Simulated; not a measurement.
The numbers below are computed, except where a source is named.
The radium ion Ra3+ is in [Hg] 6p5. Code: a radial shooting solver on a logarithmic mesh with Libxc functionals. Model: scalar-relativistic Kohn-Sham, r2SCAN, spin-polarised, spherical densities, finite nucleus; meta-GGA in the generalised Kohn-Sham scheme; Fermi nuclear charge, rms radius of each element as measured or else 0.836 A^(1/3) + 0.57 fm. Open shells are filled with parallel spins first. One electron is removed from 6s, 5d, 6p, 5p in turn, with full relaxation. Which removal costs least, and what does each cost?

Answer. 6p 43.821 eV; 6s 64.304 eV; 5d 103.52 eV; 5p 197.02 eV. The 6p electron leaves first.

Cost: 5 timed runs behind this took 0.19 to 0.21 s of wall time each (median 0.19 s), on one thread (processor not recorded).
